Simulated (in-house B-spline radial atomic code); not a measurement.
Inner levels of uranium as electrons are removed. A shift is the extra binding of the orbital against the neutral atom ([Rn] 5f3 6d1 7s2). Computed with a radial B-spline atomic code at the basis-set limit: non-relativistic Hartree-Fock, average of the configuration, point nuclei.

This level leaves out relativity, spin-orbit splitting included, which matters for heavy ions.

| ion | configuration | shift of 2p (eV) | shift of 2s (eV) | shift of 3s (eV) | radius of 2p (bohr) | radius of 2s (bohr) | radius of 3s (bohr) | Σ<r²> (bohr²) |
| --- | --- | --- | --- | --- | --- | --- | --- | --- |
| U61+ | [Ar] 3d10 4s2 4p1 | 3607.56 | 3593.23 | 3375.33 | 0.057892 | 0.068587 | 0.1667 | 0.82852 |
| U62+ | [Ar] 3d10 4s2 | 3712.85 | 3697.06 | 3466.85 | 0.05788 | 0.068571 | 0.16653 | 0.71478 |
| U63+ | [Ar] 3d10 4s1 | ? | ? | ? | ? | ? | ? | ? |
| U64+ | [Ar] 3d10 | ? | ? | ? | ? | ? | ? | ? |
| U65+ | [Ar] 3d9 | 4124.93 | 4100.44 | 3791.5 | 0.057812 | 0.068512 | 0.16578 | 0.45947 |
| U66+ | [Ar] 3d8 | 4332.63 | 4304.59 | 3940.41 | 0.057765 | 0.068461 | 0.16512 | 0.43413 |
| U67+ | [Ar] 3d7 | 4542.3 | 4510.61 | 4090.4 | 0.057716 | 0.068409 | 0.16447 | 0.40935 |

Question: Fill in the row of U63+.

Answer: shift of 2p (eV): 3815.67; shift of 2s (eV): 3797.26; shift of 3s (eV): 3555; radius of 2p (bohr): 0.05787; radius of 2s (bohr): 0.068567; radius of 3s (bohr): 0.16654; Σ<r²> (bohr²): 0.5993.

Question: Fill in the row of U64+.

Answer: shift of 2p (eV): 3919.22; shift of 2s (eV): 3898.15; shift of 3s (eV): 3643.66; radius of 2p (bohr): 0.057859; radius of 2s (bohr): 0.068562; radius of 3s (bohr): 0.16644; Σ<r²> (bohr²): 0.48541.

Run times: 8 timed runs behind this took 0.03 to 0.16 s of wall time each (median 0.05 s), on one thread (processor not recorded).
